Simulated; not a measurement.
Q: Coulomb parameter of the 5d shell of the tungsten ion W+ in the model configuration [Xe] 4f14 5d4 6s1, as a second difference U = [E(n + 1) + E(n - 1) - 2 E(n)] / (1)^2 with all orbitals relaxed. "Bare": the charge of the atom changes with n. "Screened": the 6s shell takes up the change at fixed total charge, which measures U(5d,5d) + U(6s,6s) - 2 U(5d,6s). All-electron calculation, scalar-relativistic Kohn-Sham, PBE, spin-unpolarised, spherical densities, finite nucleus; Fermi nuclear charge, rms radius 5.3658 fm. Program: a radial shooting solver on a logarithmic mesh with Libxc functionals. Estimate both.

A: U(bare) = 9.363 eV, U(screened by 6s) = 0.756 eV, against the Slater integral F0(5d,5d) = 12.604 eV with frozen orbitals.

Timing: 5 timed runs behind this needed 0.16 to 0.18 s of wall time each (median 0.17 s), on one thread (processor not recorded).
